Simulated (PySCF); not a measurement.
**A series of derivatives of C=CC#C[SiH2]C**

Parent skeleton `[CH2:1]=[CH:2][C:3]#[C:4][SiH2:5][CH3:6]`; one hydrogen on atom 2 is replaced by X. Hydrogens on one atom are averaged.

Isolated molecule, relativity neglected, one conformer, one averaged value for each set of equivalent atoms. Shielding tensors at PBE0/pcSseg-1 (GIAO); geometry from GFN2-xTB; PySCF.

Chemical shifts δ = σref − σ; TMS for 13C, 29Si, 1H, all at this level.

Question: Give δ (ppm) for X = propynyl, COOH, COCH3, CH2Cl, SOCH3, CH2OH, NHCOCH3.

Answer: 
```
       X                     SMILES     C1     C2     C3     C4    Si5    C6  H(C1)  H(Si5)  H(C6)
propynyl        C=C(C#CC)C#C[SiH2]C  140.3  119.8  113.1   96.6  -69.2  -4.8   6.10    4.55   0.32
    COOH      C=C(C#C[SiH2]C)C(=O)O  148.7  127.8  110.0  104.0  -68.8  -5.0   6.97    4.58   0.37
   COCH3      C=C(C#C[SiH2]C)C(C)=O  146.0  133.9  113.5  103.5  -69.2  -4.9   6.81    4.60   0.37
   CH2Cl         C=C(C#C[SiH2]C)CCl  135.4  137.1  113.4  100.6  -68.9  -4.8   5.97    4.54   0.38
   SOCH3  C=C(C#C[SiH2]C)[S@@](C)=O  132.3  152.2  107.6  111.8  -69.1  -4.8   6.67    4.58   0.38
   CH2OH          C=C(C#C[SiH2]C)CO  131.3  140.1  113.0  101.4  -69.5  -4.7   5.85    4.56   0.37
 NHCOCH3     C=C(C#C[SiH2]C)NC(C)=O  116.5  129.3  112.4   93.7  -68.9  -5.1   6.33    4.52   0.36
```

Question: Which position responds most, and to which substituents?

Answer: C2: from 119.8 ppm with propynyl to 152.2 ppm with SOCH3.

Run times: 7 timed runs behind this (PBE0/pcSseg-1 NMR shielding; inputs of 17 to 21 atoms) took 27 to 63 s of wall time each (median 43 s), on one thread of Arm Neoverse V2. The hosts were shared with other jobs, which can slow a run.
